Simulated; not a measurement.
TiCpF3 (C₅H₅F₃Ti). Total charge 0; singlet. Geometry r2SCAN-D4/def2-SVP.

```xyz
14

Ti    0.1532   -0.9086   -0.9045
C     0.1586    1.3860   -0.2892
C     1.1036    0.7284    0.5426
C     0.4025   -0.1992    1.3540
C    -0.9806   -0.1069    1.0328
C    -1.1309    0.8739    0.0216
H     0.3862    2.1200   -1.0640
H     2.1856    0.8578    0.5058
H     0.8474   -0.9023    2.0597
H    -1.7733   -0.7309    1.4472
H    -2.0599    1.1367   -0.4852
F    -0.2239   -2.5312   -0.3473
F     1.7838   -1.0364   -1.5457
F    -0.8523   -0.6872   -2.3277
```

(1) Estimate the orbital energies around the gap (eV) with HF/STO-3G, PBE-D4/def2-SVP, PBE-D4/def2-TZVP, r2SCAN-D4/def2-TZVP, PBE0-D4/def2-TZVP.

Results:

(1) 
```json
{"orbital": "HOMO−9", "HF/STO-3G": "-13.12", "PBE-D4/def2-SVP": "-10.05", "PBE-D4/def2-TZVP": "-10.22", "r2SCAN-D4/def2-TZVP": "-10.65", "PBE0-D4/def2-TZVP": "-11.97"}
{"orbital": "HOMO−8", "HF/STO-3G": "-13.04", "PBE-D4/def2-SVP": "-9.99", "PBE-D4/def2-TZVP": "-10.17", "r2SCAN-D4/def2-TZVP": "-10.60", "PBE0-D4/def2-TZVP": "-11.93"}
{"orbital": "HOMO−7", "HF/STO-3G": "-13.03", "PBE-D4/def2-SVP": "-9.83", "PBE-D4/def2-TZVP": "-10.05", "r2SCAN-D4/def2-TZVP": "-10.50", "PBE0-D4/def2-TZVP": "-11.81"}
{"orbital": "HOMO−6", "HF/STO-3G": "-13.02", "PBE-D4/def2-SVP": "-9.83", "PBE-D4/def2-TZVP": "-9.90", "r2SCAN-D4/def2-TZVP": "-10.28", "PBE0-D4/def2-TZVP": "-11.57"}
{"orbital": "HOMO−5", "HF/STO-3G": "-12.51", "PBE-D4/def2-SVP": "-9.69", "PBE-D4/def2-TZVP": "-9.85", "r2SCAN-D4/def2-TZVP": "-10.23", "PBE0-D4/def2-TZVP": "-11.56"}
{"orbital": "HOMO−4", "HF/STO-3G": "-12.09", "PBE-D4/def2-SVP": "-9.32", "PBE-D4/def2-TZVP": "-9.61", "r2SCAN-D4/def2-TZVP": "-10.07", "PBE0-D4/def2-TZVP": "-11.54"}
{"orbital": "HOMO−3", "HF/STO-3G": "-12.07", "PBE-D4/def2-SVP": "-9.32", "PBE-D4/def2-TZVP": "-9.61", "r2SCAN-D4/def2-TZVP": "-10.07", "PBE0-D4/def2-TZVP": "-11.48"}
{"orbital": "HOMO−2", "HF/STO-3G": "-11.15", "PBE-D4/def2-SVP": "-9.00", "PBE-D4/def2-TZVP": "-9.31", "r2SCAN-D4/def2-TZVP": "-9.78", "PBE0-D4/def2-TZVP": "-11.23"}
{"orbital": "HOMO−1", "HF/STO-3G": "-7.95", "PBE-D4/def2-SVP": "-6.72", "PBE-D4/def2-TZVP": "-6.80", "r2SCAN-D4/def2-TZVP": "-7.03", "PBE0-D4/def2-TZVP": "-7.95"}
{"orbital": "HOMO", "HF/STO-3G": "-7.94", "PBE-D4/def2-SVP": "-6.71", "PBE-D4/def2-TZVP": "-6.79", "r2SCAN-D4/def2-TZVP": "-7.02", "PBE0-D4/def2-TZVP": "-7.94"}
{"orbital": "LUMO", "HF/STO-3G": "7.87", "PBE-D4/def2-SVP": "-2.94", "PBE-D4/def2-TZVP": "-3.04", "r2SCAN-D4/def2-TZVP": "-2.98", "PBE0-D4/def2-TZVP": "-2.04"}
{"orbital": "LUMO+1", "HF/STO-3G": "7.89", "PBE-D4/def2-SVP": "-2.92", "PBE-D4/def2-TZVP": "-3.03", "r2SCAN-D4/def2-TZVP": "-2.97", "PBE0-D4/def2-TZVP": "-2.03"}
{"orbital": "LUMO+2", "HF/STO-3G": "9.17", "PBE-D4/def2-SVP": "-2.90", "PBE-D4/def2-TZVP": "-3.01", "r2SCAN-D4/def2-TZVP": "-2.97", "PBE0-D4/def2-TZVP": "-1.99"}
{"orbital": "LUMO+3", "HF/STO-3G": "10.42", "PBE-D4/def2-SVP": "-1.43", "PBE-D4/def2-TZVP": "-1.59", "r2SCAN-D4/def2-TZVP": "-1.51", "PBE0-D4/def2-TZVP": "-0.70"}
{"orbital": "LUMO+4", "HF/STO-3G": "10.43", "PBE-D4/def2-SVP": "-1.42", "PBE-D4/def2-TZVP": "-1.59", "r2SCAN-D4/def2-TZVP": "-1.51", "PBE0-D4/def2-TZVP": "-0.69"}
{"orbital": "LUMO+5", "HF/STO-3G": "11.30", "PBE-D4/def2-SVP": "-0.06", "PBE-D4/def2-TZVP": "-0.15", "r2SCAN-D4/def2-TZVP": "0.11", "PBE0-D4/def2-TZVP": "0.55"}
```

Timing: 5 timed runs behind this (inputs of 14 atoms) took 0.45 to 15 s of wall time each (median 6.5 s), on 4 threads of Arm Neoverse V2. Of these: PBE-D4/def2-SVP single point, 3.3 s; PBE-D4/def2-TZVP single point, 6.5 s; PBE0-D4/def2-TZVP single point, 11 s; r2SCAN-D4/def2-TZVP single point, 15 s. Launch command: `dft run in.yaml --threads 4 --pin off --events-out ev --progress --plain --max-ram 4787MiB`. Each time covers all that its run computed. The hosts were shared, so the times are rough. The program was a development build.
